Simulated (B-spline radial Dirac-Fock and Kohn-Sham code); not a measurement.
# Form factor and incoherent scattering function of Ta¹⁰⁺

System: the Ta¹⁰⁺ ion in the configuration [Kr] 4d10 4f13 5s2 5p2.

Model: configuration-average Dirac-Fock orbitals. Program: a radial atomic solver. f₀ is the Fourier transform of the spherical electron density, S the Waller-Hartree incoherent function, and s = sin θ/λ. The electron scattering factor follows from the Mott-Bethe formula f_e = 0.023934 Å⁻¹·(Z − f₀)/s².

| s (Å⁻¹) | f₀ | S | f_e (Å) |
| --- | --- | --- | --- |
| 0 | 63.000 | 0.000 | – |
| 0.08 | 62.226 | 0.765 | 40.290 |
| 0.09 | 62.024 | 0.960 | 32.431 |
| 0.11 | 61.555 | 1.408 | 22.638 |
| 0.13 | 61.002 | 1.924 | 16.991 |
| 0.15 | 60.372 | 2.498 | 13.433 |
| 0.18 | 59.293 | 3.446 | 10.126 |
| 0.21 | 58.073 | 4.469 | 8.101 |
| 0.25 | 56.269 | 5.897 | 6.407 |
| 0.29 | 54.311 | 7.343 | 5.319 |
| 0.35 | 51.200 | 9.463 | 4.259 |
| 0.41 | 48.016 | 11.468 | 3.557 |
| 0.49 | 43.856 | 13.950 | 2.905 |
| 0.58 | 39.489 | 16.539 | 2.384 |
| 0.68 | 35.154 | 19.237 | 1.959 |
| 0.81 | 30.368 | 22.503 | 1.555 |
| 0.96 | 25.953 | 25.924 | 1.222 |
| 1.14 | 21.999 | 29.585 | 0.939 |
| 1.35 | 18.829 | 33.399 | 0.711 |
| 1.59 | 16.443 | 37.237 | 0.535 |
| 1.89 | 14.347 | 41.178 | 0.393 |
| 2.24 | 12.280 | 44.647 | 0.290 |
| 2.65 | 10.059 | 47.619 | 0.215 |

f₀ starts at the number of electrons, 63, and has fallen to half at s ≈ 0.78 Å⁻¹. The sum of ⟨r²⟩ over the electrons is 16.63 bohr². For an ion f_e diverges as s goes to zero, because of the net charge.

Values without a named source are computed, but for edge energies of neutral atoms, which are taken from tables.
